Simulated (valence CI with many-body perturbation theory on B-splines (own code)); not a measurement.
## Ds95+: magnetic and hyperfine properties of the levels

Computed by relativistic CI+MBPT: five valence electrons over a frozen Dirac-Fock core [Ne], radial functions for each j: 11 s, 11 p, 10 d, 8 f, 5 g, 2 h, with the one-electron correlation potential Σ1, the two-electron term Σ2, the three-electron term Σ3, Breit, model QED; selected CI, second order for the rest, scaled by the run's own slope (own B-spline code, finite nucleus).

The last digits are not significant, and no measured levels were compared; by estimate large intervals hold to a few tenths of a per cent, small ones and those within an open d or f shell to about a per cent. Among the levels kept, up to 3900 cm⁻¹ of a level comes from second order outside the variational space, and about a tenth of that is noise between levels of different J, which matters for small intervals.

A/g_I is the dipole constant over the nuclear g factor μ/I (μ in nuclear magnetons, uniformly magnetised nucleus), B/Q the quadrupole constant per barn. Both hold the static response of the core; the bare values leave it out. Large factors of s and p1/2 electrons are usually good to 5 to 10 %; those of open d and f shells near neutrality can be off by tens of per cent, and small factors of p3/2, d and f electrons come from cancelling terms and can be off by a factor of two or in sign, in half-filled shells by more. B is blank for J = 1/2, where it vanishes, and for nearly pure S terms. Energies count from the lowest level.

Levels are named by their leading jj configuration (3d3/2^4 stands for four electrons in 3d with j = 3/2), which in mixed levels can hold well under half, so a name can repeat and another be missing. Letters in brackets count levels of one name in rising energy.

```
                             Level  E (eV)      g  A/g_I (MHz)  A/g_I bare  B/Q (MHz/b)  B/Q bare
        (3s^2 3p1/2^2 3p3/2) J=3/2     0.0  1.305       871000      862000      2000000   1980000
        (3s^2 3p1/2^2 3d3/2) J=3/2   386.6  0.764       471000      496000       372000    379000
        (3s^2 3p1/2^2 3d5/2) J=5/2   911.3  1.171       172000      182000       321000    323000
        (3s^2 3p1/2 3p3/2^2) J=3/2  2667.0  1.438     -3900000    -3840000        50600     50100
        (3s^2 3p1/2 3p3/2^2) J=5/2  2682.9  1.164      5660000     5580000         -837      -798
        (3s^2 3p1/2 3p3/2^2) J=1/2  2710.2  0.615     2.48e+07    2.44e+07                       
        (3s 3p1/2^2 3p3/2^2) J=5/2  3001.0  1.408     1.17e+07    1.15e+07       173000    171000
(3s^2 3p1/2 3p3/2 3d3/2) J=3/2 [a]  3032.8  1.067     -5720000    -5610000      -309000   -304000
(3s^2 3p1/2 3p3/2 3d3/2) J=5/2 [a]  3044.2  0.955      4240000     4200000      -118000   -112000
(3s^2 3p1/2 3p3/2 3d3/2) J=1/2 [a]  3046.3  1.048     3.78e+07    3.72e+07                       
(3s^2 3p1/2 3p3/2 3d3/2) J=1/2 [b]  3055.1  1.058     1.87e+07    1.84e+07                       
(3s^2 3p1/2 3p3/2 3d3/2) J=3/2 [b]  3056.9  0.941      3660000     3630000      -871000   -865000
    (3s^2 3p1/2 3p3/2 3d3/2) J=7/2  3061.7  0.980      4120000     4070000      2350000   2340000
(3s^2 3p1/2 3p3/2 3d3/2) J=5/2 [b]  3121.1  1.119      -872000     -844000      2090000   2080000
(3s^2 3p1/2 3p3/2 3d3/2) J=1/2 [c]  3147.3  1.664     1.91e+07    1.87e+07                       
(3s^2 3p1/2 3p3/2 3d3/2) J=3/2 [c]  3155.6  1.176     -4000000    -3920000        95500     91400
(3s 3p1/2^2 3p3/2 3d3/2) J=5/2 [a]  3381.8  1.206      9660000     9520000       608000    601000
(3s 3p1/2^2 3p3/2 3d3/2) J=3/2 [a]  3384.2  1.172      2280000     2260000       110000    104000
(3s 3p1/2^2 3p3/2 3d3/2) J=1/2 [a]  3390.4  2.197     2.88e+07    2.83e+07                       
    (3s 3p1/2^2 3p3/2 3d3/2) J=7/2  3400.9  1.179      8860000     8720000      2340000   2330000
(3s 3p1/2^2 3p3/2 3d3/2) J=3/2 [b]  3424.6  1.009      6300000     6220000      -939000   -929000
        (3s^2 3p1/2 3d3/2^2) J=5/2  3425.6  0.788       808000      825000       653000    651000
(3s 3p1/2^2 3p3/2 3d3/2) J=1/2 [b]  3446.3  0.531     1.22e+07    1.20e+07                       
(3s 3p1/2^2 3p3/2 3d3/2) J=5/2 [b]  3472.3  0.861      -556000     -522000       854000    853000
        (3s^2 3p1/2 3d3/2^2) J=1/2  3538.6  0.616     2.34e+07    2.31e+07                       
(3s^2 3p1/2 3p3/2 3d5/2) J=7/2 [a]  3546.7  1.285     -2260000    -2220000      2140000   2130000
        (3s^2 3p1/2 3d3/2^2) J=3/2  3550.2  0.804     -4060000    -3960000      -189000   -186000
    (3s^2 3p1/2 3p3/2 3d5/2) J=9/2  3565.0  1.154      3150000     3110000      2310000   2290000
(3s^2 3p1/2 3p3/2 3d5/2) J=3/2 [a]  3570.1  1.295     -4630000    -4550000      -812000   -804000
(3s^2 3p1/2 3p3/2 3d5/2) J=5/2 [a]  3575.9  1.078      4710000     4650000     -1430000  -1420000
(3s^2 3p1/2 3p3/2 3d5/2) J=5/2 [b]  3599.4  1.282     -2570000    -2520000      -106000   -103000
(3s^2 3p1/2 3p3/2 3d5/2) J=7/2 [b]  3606.8  1.119      3860000     3810000      -220000   -215000
(3s^2 3p1/2 3p3/2 3d5/2) J=3/2 [b]  3622.5  0.920      7960000     7860000       198000    197000
    (3s^2 3p1/2 3p3/2 3d5/2) J=1/2  3625.5  1.213     -8370000    -8230000                       
        (3s 3p1/2^2 3d3/2^2) J=3/2  3780.3  0.502    -1.11e+07   -1.08e+07         3200      3570
        (3s 3p1/2^2 3d3/2^2) J=5/2  3798.1  1.013     1.20e+07    1.18e+07         -685      -848
        (3s 3p1/2^2 3d3/2^2) J=1/2  3835.7  2.043     5.80e+07    5.71e+07                       
    (3s 3p1/2^2 3p3/2 3d5/2) J=9/2  3879.4  1.304      6850000     6740000      2300000   2280000
    (3s 3p1/2^2 3p3/2 3d5/2) J=5/2  3910.7  1.332     1.09e+07    1.07e+07     -1120000  -1110000
(3s 3p1/2^2 3p3/2 3d5/2) J=7/2 [a]  3922.1  1.254      4570000     4510000       869000    864000
```

The run behind this took 2.6 min of wall time on one thread of Arm Neoverse V2. The host was shared, so the time is rough.
